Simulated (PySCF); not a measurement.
Here is a job for PySCF: a single point on the hypothetical ion GeF₃³⁺, held as a closed-shell singlet at a fixed geometry that was not relaxed at this level. Other spin states are not compared here, so this need not be the ground state.
```python
from pyscf import gto, scf, dft

mol = gto.Mole()
mol.atom = '''
    F    -1.069555   -1.297311    0.037321
    Ge    0.000000    0.000000   -0.000000
    F     1.658496   -0.277901   -0.022770
    F    -0.588941    1.575212   -0.014551
'''
mol.basis = 'def2-svp'
mol.charge = 3
mol.spin = 0
mol.verbose = 4
mol.build()

mf = dft.RKS(mol)
mf.xc = 'b3lyp'
mf.kernel()
```

### Question
What is the computed Mulliken (on the basis functions themselves) charges in atom order (B3LYP/def2-SVP run with PySCF)?

### Answer
F1 0.36, Ge2 1.93, F3 0.36, F4 0.36

### Question
What total energy does B3LYP/def2-SVP give?

### Answer
-2373.743234 Ha
